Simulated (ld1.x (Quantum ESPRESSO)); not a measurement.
## Building the PAW potential for Fm (PBE, fully relativistic).

Fm (Z = 100), PAW, made with ld1.x (Quantum ESPRESSO) 7.5 (PBE, fully relativistic). Core [Xe] 4f14 5d10, reference 5f12 6s2 6p6 6d0 7s1 7p0 (charge +1). Waves: 6s (bound): rcut 2.00, rcutus 2.55 bohr; 7s (bound): rcut 2.00, rcutus 2.55 bohr; 6p (bound): rcut 2.10, rcutus 2.20 bohr; 7p (bound, empty): rcut 2.10, rcutus 2.20 bohr; 6d (bound, empty): rcut 2.35, rcutus 3.20 bohr; 6d channel at 0.45 Ry: rcut 2.35, rcutus 3.20 bohr; 5f (bound): rcut 1.05, rcutus 1.45 bohr; 5f channel at 1.1 Ry: rcut 1.05, rcutus 1.45 bohr. Local part: all-electron potential smoothed inside 2.90 bohr (lloc = -1). Core correction: Bessel-smoothed model core inside 1.35 bohr. Augmentation charge: BG, radius 0.80 bohr.

Open shells are filled in proportion to 2j + 1 (rel_dist='average').

All-electron outer shells of the reference configuration (PBE, scalar-relativistic, ld1.x):

```json
{"shell": "5p", "level (eV)": "-288.90", "outermost node (bohr)": "0.36", "outermost maximum (bohr)": "0.61"}
{"shell": "5d", "level (eV)": "-143.30", "outermost node (bohr)": "0.37", "outermost maximum (bohr)": "0.68"}
{"shell": "6s", "level (eV)": "-66.94", "outermost node (bohr)": "0.66", "outermost maximum (bohr)": "1.14"}
{"shell": "6p", "level (eV)": "-31.75", "outermost node (bohr)": "0.76", "outermost maximum (bohr)": "1.39"}
{"shell": "5f", "level (eV)": "-11.80", "outermost node (bohr)": "0.37", "outermost maximum (bohr)": "0.82"}
{"shell": "7s", "level (eV)": "-9.57", "outermost node (bohr)": "1.50", "outermost maximum (bohr)": "3.03"}
{"shell": "6d", "level (eV)": "-6.22", "outermost node (bohr)": "0.91", "outermost maximum (bohr)": "2.24"}
{"shell": "7p", "level (eV)": "-5.14", "outermost node (bohr)": "1.96", "outermost maximum (bohr)": "4.29"}
```

Calculated quality:

| Item | Value |
| --- | --- |
| Configuration tests | test run stopped at test 1 of 7 (negative rho) |

The ghost test of this file was not conclusive.

Generation and tests took about 3.4 s on one core of a shared server CPU.
